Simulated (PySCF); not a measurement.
**[Hg(CN)3]− at several levels of theory**

Computed with PySCF 2.14.0 (density fitting, no spin-orbit coupling) at the geometry relaxed with PBE0:

```xyz
7
[Hg(CN)3]− (singlet)
Hg    0.0000    0.0000    0.0000
C     2.1488    0.0000    0.0000
N     3.3130    0.0000    0.0000
C    -1.0744    1.8609    0.0000
N    -1.6565    2.8692    0.0000
C    -1.0744   -1.8609    0.0000
N    -1.6565   -2.8692    0.0000
```

```json
{"level": "PBE0", "basis": "Hg def2-SVP with ECP60, C def2-SVP, N def2-SVP", "state": "singlet", "HOMO (eV)": "-4.62", "gap (eV)": "6.94", "charge on Hg1 (e)": "0.76", "dipole about the centre of mass (D)": "0.00", "largest force component (eV/Å)": "0.01"}
{"level": "PBE0", "basis": "Hg def2-TZVP with ECP60, C def2-TZVP, N def2-TZVP", "state": "singlet", "HOMO (eV)": "-4.91", "gap (eV)": "6.80", "charge on Hg1 (e)": "0.55", "dipole about the centre of mass (D)": "0.00", "largest force component (eV/Å)": "0.94"}
```

Charges are Mulliken's, which hang on the basis. The relaxation used the grid (50, 194), these runs (75, 302) or, all-electron (x2c bases, spin-free X2C Hamiltonian), (99, 590).

Question: A further run in the first row's basis gives HOMO (eV) -8.09, gap (eV) 13.02, charge on Hg1 (e) 1.09, dipole about the centre of mass (D) 0.00, largest force component (eV/Å) 3.70. Which level was it?
A. HF
B. r2SCAN

Answer: A. The others give HOMO -3.51 eV (r2SCAN).

In the first row's basis the gap widens with exact exchange: 5.3 eV for r2SCAN (none); 6.9 eV for PBE0 (a fixed share); 13.0 eV for Hartree–Fock (rising or full at long range).

Time and hardware: 4 timed runs behind this (inputs of 7 atoms) took 2.2 to 16 s of wall time each, on 2 threads of Intel Xeon Platinum 8488C (Sapphire Rapids). The hosts were shared with other jobs.
